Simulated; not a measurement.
Input (CCSD(T)/aug-cc-pVDZ):

Input:
```yaml
crystal:
  periodic: [false, false, false]
  atoms:
    - {symbol: F, position_ang: [0.99177048, -1.63084112, -0.42679355]}
    - {symbol: H, position_ang: [0.45299318, -1.31696039, 0.31741855]}
    - {symbol: C, position_ang: [1.09239545, 2.06222605, -1.09747924]}
    - {symbol: O, position_ang: [0.14731497, 0.99981911, -0.99749181]}
    - {symbol: H, position_ang: [1.94567139, 1.90875577, -0.43056620]}
    - {symbol: H, position_ang: [0.57869861, 2.97770548, -0.80889324]}
    - {symbol: H, position_ang: [1.45458147, 2.17293305, -2.12299771]}
    - {symbol: H, position_ang: [0.58515938, 0.16224384, -1.21752838]}
    - {symbol: C, position_ang: [-1.82469020, -0.88855528, 1.34851198]}
    - {symbol: O, position_ang: [-0.47308921, -0.44333238, 1.22324520]}
    - {symbol: H, position_ang: [-2.43632756, -0.12821624, 1.83876545]}
    - {symbol: H, position_ang: [-1.81401722, -1.78456696, 1.96606638]}
    - {symbol: H, position_ang: [-2.25889196, -1.13033298, 0.37491417]}
    - {symbol: H, position_ang: [-0.43383941, 0.32208992, 0.61173937]}
basis:
  gaussian:
    orbitals: aug-cc-pVDZ
magnetization: {spin_polarized: false}
correlation: {method: ccsd_t, electrons: outside_noble_gas}
output: {forces: true}
```

Output:

```
Functional definition: HF
integrals: 0.91 GiB planned
1874 factors; integrals over basis functions are off by at most 7.6e-4 eV
0.89 GiB of device memory are held for the factors and their scratch space
mean field: 1.05 GiB planned
mean field evaluation 1: about -8980.5616 eV, gradient 4.4e1 eV
mean field evaluation 2: about -8980.6975 eV, gradient 4.4e1 eV
mean field evaluation 4: about -8984.4996 eV, gradient 3.9e0 eV
mean field evaluation 8: about -8984.5495 eV, gradient 2.7e-1 eV
mean field evaluation 16: about -8980.5605 eV, gradient 4.4e1 eV
mean field -8984.54981829 eV, -330.1761158755 hartree, gradient 2.0e-6 eV, S^2 0.000000; 0 other end points of the search recorded, 0 dependent functions left out
5 core orbitals not correlated
reference -8984.54981829 eV, -330.1761158755 hartree; 18, 18 occupied and 173, 173 virtual orbitals, 1874 factors
densities: 7.44 GiB planned
second order -26.02779890 eV of doubles, -0.00000000 eV of singles
coupled cluster: 5.50 GiB planned
cycle   1  -26.57393329 eV  change   -5.5e-1 eV  update   1.1e-1
cycle   2  -27.18190662 eV  change   -6.1e-1 eV  update   3.0e-2
cycle   3  -27.33606466 eV  change   -1.5e-1 eV  update   1.5e-2
cycle   4  -27.32944337 eV  change    6.6e-3 eV  update   2.9e-3
cycle   5  -27.32837805 eV  change    1.1e-3 eV  update   1.2e-3
cycle   6  -27.32915344 eV  change   -7.8e-4 eV  update   3.6e-4
cycle   7  -27.32903516 eV  change    1.2e-4 eV  update   1.3e-4
cycle   8  -27.32895204 eV  change    8.3e-5 eV  update   4.1e-5
cycle   9  -27.32895053 eV  change    1.5e-6 eV  update   1.6e-5
cycle  10  -27.32895586 eV  change   -5.3e-6 eV  update   5.6e-6
perturbative correction -0.74462588 eV, -0.0273644964 hartree
the calculation of the forces begins
0.89 GiB of device memory are held for the factors and their scratch space
Total energy: -9012.62340003 eV, -331.2078009755 hartree
Atom 0 at     0.991770    -1.630841    -0.426794 Å, force    -0.085948    -0.008996     0.162687 eV/Å
Atom 1 at     0.452993    -1.316960     0.317419 Å, force     0.128146    -0.053632    -0.236349 eV/Å
Atom 2 at     1.092395     2.062226    -1.097479 Å, force     0.119641    -0.015979    -0.055426 eV/Å
Atom 3 at     0.147315     0.999819    -0.997492 Å, force    -0.482126    -0.255768     0.059214 eV/Å
Atom 4 at     1.945671     1.908756    -0.430566 Å, force     0.345134    -0.065603     0.277068 eV/Å
Atom 5 at     0.578699     2.977705    -0.808893 Å, force    -0.236862     0.383022     0.125703 eV/Å
Atom 6 at     1.454581     2.172933    -2.122998 Å, force     0.148373     0.051229    -0.409590 eV/Å
Atom 7 at     0.585159     0.162244    -1.217528 Å, force     0.105801    -0.048825    -0.015803 eV/Å
Atom 8 at    -1.824690    -0.888555     1.348512 Å, force    -0.080335     0.058862    -0.051351 eV/Å
Atom 9 at    -0.473089    -0.443332     1.223245 Å, force     0.503053     0.140633     0.101184 eV/Å
Atom 10 at    -2.436328    -0.128216     1.838765 Å, force    -0.253722     0.310293     0.201587 eV/Å
Atom 11 at    -1.814017    -1.784567     1.966066 Å, force     0.020846    -0.384444     0.269817 eV/Å
Atom 12 at    -2.258892    -1.130333     0.374914 Å, force    -0.175308    -0.101678    -0.409145 eV/Å
Atom 13 at    -0.433839     0.322090     0.611739 Å, force    -0.056694    -0.009113    -0.019597 eV/Å
Dipole moment:    -0.254728     0.371821     0.080382 e Å
```
